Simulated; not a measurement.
Isolated molecules relaxed with PBE0-D4/def2-TZVP; ΔE leaves out vibrations. CCSD(T)/CBS adds triple-zeta CCSD(T) − MP2 to the extrapolated MP2 energy (def2 sets, frozen cores). Scalar relativity is left out up to krypton. Each species was taken in one conformer, which may not be the lowest.

Consider the redistribution: `C[SiH2][S][Zn][F]` + `BS[SiH2]C` → `BS[SiH2][SiH2]C` + `C[S][Zn][F]`.

`C[SiH2][S][Zn][F]`:

Cartesian coordinates in Å:
```
C -0.938 0.937 -0.360
Si -0.723 -0.708 0.494
S 1.085 -0.812 1.645
Zn 2.477 -0.422 0.073
F 3.623 -0.090 -1.205
H -0.167 1.099 -1.119
H -0.885 1.756 0.361
H -1.909 0.978 -0.860
H -0.757 -1.802 -0.514
H -1.805 -0.936 1.484
```

`BS[SiH2]C`:

```xyz
11

B    -0.047    2.043   -1.622
S    -1.083    0.977   -0.655
Si    0.413   -0.326    0.205
C    -0.454   -1.557    1.301
H     1.139    1.900   -1.648
H    -0.586    2.906   -2.244
H     1.139   -1.004   -0.899
H     1.372    0.503    0.978
H     0.271   -2.236    1.757
H    -0.997   -1.050    2.102
H    -1.167   -2.154    0.728
```

`BS[SiH2][SiH2]C`:

```xyz
14

B     0.655    2.672    0.135
S     0.001    1.748    1.499
Si   -1.427    0.475    0.474
Si   -0.262   -1.066   -0.845
C     0.966   -2.010    0.209
H     1.493    3.481    0.388
H     0.269    2.494   -0.981
H    -2.191   -0.207    1.554
H    -2.365    1.329   -0.301
H    -1.236   -1.993   -1.489
H     0.438   -0.314   -1.923
H     1.545   -2.706   -0.402
H     0.454   -2.582    0.986
H     1.660   -1.321    0.696
```

`C[S][Zn][F]`:

Cartesian coordinates in Å:
```
C -0.668 -0.467 0.822
S -0.912 -0.049 -0.937
Zn 0.991 0.768 -1.479
F 2.539 1.439 -1.943
H -0.451 0.415 1.422
H -1.613 -0.893 1.160
H 0.114 -1.213 0.956
```

| species | CCSD/CBS(def2) energy (Eh) |
| --- | --- |
| `C[SiH2][S][Zn][F]` | -2606.15578 |
| `BS[SiH2]C` | -753.93281 |
| `BS[SiH2][SiH2]C` | -1044.20588 |
| `C[S][Zn][F]` | -2315.82991 |

Problem. Work out ΔE.

Solution. ΔE = (-1044.20588) + (-2315.82991) − (-2606.15578) − (-753.93281) = 0.05280 Eh = +138.6 kJ/mol. CCSD(T)/CBS gives +137.4 kJ/mol.

Largest T1 diagnostic among the species: 0.015.

From PBE to PBE0 (25 % exact exchange), in def2-TZVPP and without D4, ΔE moves by +8.5 kJ/mol.

Wall times of runs on species here (7 to 14 atoms): PBE0-D4/def2-TZVPP single point (4 runs), 2.1 to 4.8 s each; PBE0-D4/def2-TZVP relaxation (4 runs), 22 to 63 s each; PBE0-D4/def2-TZVP vibrational analysis (3 runs), 71 s to 3.2 min each; CCSD(T)/def2-TZVPP single point (2 runs), 3.9 to 4.2 min each. They ran on 2 to 4 threads of various AMD EPYC, Arm Neoverse and Intel Xeon processors. The hosts were shared, so the times are rough. The program was a development build.
